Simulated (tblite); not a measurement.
Compound: C4H7F2O (doublet state).
Z-matrix (Å and degrees, GFN2-xTB geometry), rows numbered from 1:
```
C 
C   1  1.4728
F   2  1.3967  1  108.81
C   2  1.5561  1  112.35  3  -118.28
F   4  1.3619  2  111.64  1    39.48
O   2  1.3876  1  115.50  3   122.23
C   6  1.4206  2  114.46  1   -59.18
H   1  1.0705  2  119.42  3    21.69
H   1  1.0710  2  118.80  3  -168.97
H   4  1.0922  2  108.64  1   -79.85
H   4  1.0933  2  108.98  1   158.80
H   7  1.0927  6  110.83  2   -63.23
H   7  1.0940  6  110.78  2    58.31
H   7  1.0867  6  105.63  2   177.76
```

Method: GFN2-xTB as coded in tblite; computed harmonic values from a numerical Hessian at the method's own geometry, unscaled. The method is semi-empirical: single wavenumbers can be off by several per cent or more. One conformer, not necessarily the lowest. Open shells enter through the occupations alone, without spin polarisation, and single modes of such species can be off by tens of per cent.

Harmonic wavenumbers (cm⁻¹): 63.6, 103.5, 150.3, 155.6, 181.7, 263.5, 315.5, 377.0, 410.2, 454.2, 507.1, 626.5, 778.0, 853.6, 908.3, 987.8, 1054.6, 1068.6, 1087.7, 1124.9, 1143.6, 1168.4, 1200.7, 1290.0, 1341.9, 1386.5, 1411.9, 1451.3, 1474.9, 2942.7, 2967.5, 2971.0, 2984.2, 3043.4, 3152.6, 3213.2.

A = 4761, B = 1752, C = 1730 MHz; mass 109.046 u (most abundant isotopes); point group C1, symmetry number 1; spin multiplicity 2.

Q: What is the zero-point energy?

A: ½Σν̃ = 22308 cm⁻¹ = 266.86 kJ/mol.

Q: Give the ideal-gas entropy at 400 K and 1 bar in the rigid-rotor, harmonic-oscillator model (classical rotation).

A: Translation 173.48, rotation 118.73, vibration 131.07, spin (R ln 2) 5.76: S = 429.0 J/(mol K).

Q: And Cp and H(400 K) − H(0)?

A: Cp = 163.32 J/(mol K), of which vibrations give 130.06 (their classical limit is 36 R = 299.3); H(400 K) − H(0) = 40.80 kJ/mol without the zero-point energy, 27.49 from vibrations.

Q: Blend soft modes into free rotors: weight 1/[1 + (100 cm⁻¹/ν̃)⁴] for the oscillator and the rest for a rotor with moment μB/(μ + B), μ = h/(8π²ν), B = 10⁻⁴⁴ kg m². What vibrational entropy results?

A: 123.95 J/(mol K) in place of 131.07, which changes −T·S at 400 K by +2.85 kJ/mol.

Q: What must be added to the electronic energy to get the Gibbs energy at 400 K and 1 bar?

A: ZPE + [H(400 K) − H(0)] − T·S = 266.86 + 40.80 − 171.62 = 136.04 kJ/mol.

Q: How do the functions run with temperature in this model?

A: 
| T (K) | S (J/(mol K)) | Cp (J/(mol K)) | H − H(0) (kJ/mol) | G − H(0) (kJ/mol) | ln q(vib) |
| --- | --- | --- | --- | --- | --- |
| 50 | 236.4 | 49.4 | 1.93 | -9.88 | 0.26 |
| 100 | 277.8 | 71.6 | 4.98 | -22.79 | 1.12 |
| 298.15 | 385.4 | 134.3 | 25.61 | -89.31 | 5.36 |
| 373.15 | 417.9 | 156.0 | 36.51 | -119.45 | 6.94 |
| 500 | 468.2 | 187.5 | 58.38 | -175.71 | 9.54 |
| 750 | 553.0 | 230.3 | 111.04 | -303.71 | 14.35 |
| 1000 | 623.3 | 257.7 | 172.27 | -451.00 | 18.74 |

q(vib) and H(0) count from the zero-point level.

Hindered rotation and anharmonicity are outside this model. Other conformers, if any are populated, would add a mixing term that is left out. The structure is chiral; the term R ln 2 for an equal mix with its mirror image is left out.

The GFN2-xTB harmonic vibrations run behind this (14 atoms in its input) took 0.31 s of wall time on one thread of Arm Neoverse V1. The host was shared with other jobs.
